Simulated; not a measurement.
A made-up structure of C4H3B, closed shell:

| atom | x (Å) | y (Å) | z (Å) |
| --- | --- | --- | --- |
| B1 | -3.0344 | -2.1723 | -0.2022 |
| C2 | -1.8974 | -1.4427 | -0.6596 |
| C3 | -0.8938 | -0.6757 | -0.2786 |
| C4 | 0.0746 | 0.0459 | -0.0151 |
| C5 | 1.2014 | 0.8885 | 0.2586 |
| H6 | -3.7443 | -2.7535 | 0.4911 |
| H7 | 1.9366 | 0.4053 | 0.9090 |
| H8 | 1.7051 | 1.0975 | -0.6945 |

It is relaxed with PBE-D4/def2-SVP and then PBE0-D4/def2-TZVP. Atoms count as bonded within 1.22 times the sum of their covalent radii (H–H: 0.88 Å). The end point is not checked to be a true minimum.

Q: Does its bonding change? (A judgement: the text doesn't fix the answer.)

A: Computed: No: no bond forms or breaks.

Where it ends: The first stage lowers the energy by 1.53 eV in 8 steps. It ends as C₄H₃B ([BH][C][C][C][CH2]):
B1  (-3.052, -2.177, -0.081)
C2  (-1.914, -1.440, -0.056)
C3  (-0.834, -0.740, -0.031)
C4  (0.231, -0.049, -0.007)
C5  (1.331, 0.664, 0.020)
H6  (-4.035, -2.813, -0.102)
H7  (2.031, 0.601, 0.851)
H8  (1.589, 1.347, -0.787)
(Å)

Labels in which every atom is bracketed show which atoms are joined, not bond orders.

For scale, one of the runs: PBE0-D4/def2-TZVP relaxation, 173 basis functions, launched by `dft run in.yaml --threads 2 --pin off --events-out ev --progress --plain --max-ram 4352MiB`. The run took about 25 s on 2 CPU threads of an Arm Neoverse V1 (shared host).
